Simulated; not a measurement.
Effect of the nuclear size on the einsteinium ion Es2+, [Rn] 5f11. Calculated with a radial shooting solver on a logarithmic mesh with Libxc functionals: Dirac Kohn-Sham, LDA (Slater exchange, Perdew-Wang correlation), spin-unpolarised, spherical densities, finite nucleus; open shells fill j = l - 1/2 first; Fermi nuclear charge, rms radius 5.85 fm. The rms radius is varied about that value; shifts are against it.

| rms radius (fm) | total energy shift (eV) | density at nucleus (e/bohr^3) | 1s1/2 shift (meV) | 2s1/2 shift (meV) | 5p1/2 shift (meV) | 6s1/2 shift (meV) | 6p1/2 shift (meV) | 5f7/2 shift (meV) | 7s1/2 (empty) shift (meV) |
|---|---|---|---|---|---|---|---|---|---|
| 4.8208 | -235 | 1.271e+07 | -88900 | -16200 | -27.5 | -58.5 | -4.56 | 3.41 | -8.23 |
| 5.3298 | -121 | 1.187e+07 | -45700 | -8320 | -14.1 | -30.1 | -2.35 | 1.75 | -4.23 |
| 5.8505 | 0 | 1.115e+07 | 0.000 | 0.000 | 0.000 | 0.000 | 0.000 | 0.000 | 0.000 |
| 6.2834 | 103 | 1.063e+07 | 39000 | 7110 | 12.1 | 25.7 | 2.01 | -1.50 | 3.61 |
| 7.1552 | 318 | 9.73e+06 | 120000 | 21900 | 37.5 | 79.0 | 6.23 | -4.62 | 11.1 |

Slopes of the eigenvalues against <r^2> in GHz/fm^2, as finite differences over the two radii next to the reference (eigenvalue slopes, not the field-shift constants of lines): 1s1/2 1850000, 2s1/2 337000, 5p1/2 574, 6s1/2 1220, 6p1/2 95.3, 5f7/2 -71.0, 7s1/2 (empty) 171.

Timing: 5 timed runs behind this needed 0.23 s of wall time each, on one thread (processor not recorded).
